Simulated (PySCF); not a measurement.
Molecular orbitals of MgAt⁺

B97-3 at R = 2.577 Å; Mg def2-SVPD, At def2-SVPD with ECP60; scalar-relativistic core potentials (PySCF 2.14). State: ¹Σ⁺ (singlet), closed shell. Only the outer orbitals are listed, counted within each symmetry, core potentials removing the inner ones.

```csv
orbital,occ.,ε (eV),on Mg (%),main shells (%)
7σ,2,-25.60,5,95 At s
8σ,2,-13.89,42,"56 At p, 36 Mg s"
4π,2,-11.94,8,92 At p
4π,2,-11.94,8,92 At p
9σ,0,-8.98,84,"66 Mg s, 18 At p, 18 Mg p"
5π,0,-5.82,93,92 Mg p
5π,0,-5.82,93,92 Mg p
```

Which are the highest filled and the lowest empty level, where do they sit, and how wide is the gap?

Highest filled 4π at -11.94 eV (in %: 92 At p); lowest empty 9σ at -8.98 eV (in %: 66 Mg s, 18 At p, 18 Mg p); the gap at B97-3 is 2.96 eV.

```json
{"bond order (Mayer)": "1.59", "⟨S²⟩": "0.000", "charge on Mg (Mulliken, basis-dependent)": "0.74", "charge on Mg (Löwdin, basis-dependent)": "0.71", "dipole moment (positive dipole points towards At; it is taken about the centre of mass and depends on that origin)": "-12.10 D"}
```

These are scalar-relativistic numbers at best; spin–orbit coupling would shift them, the dissociation energy most.
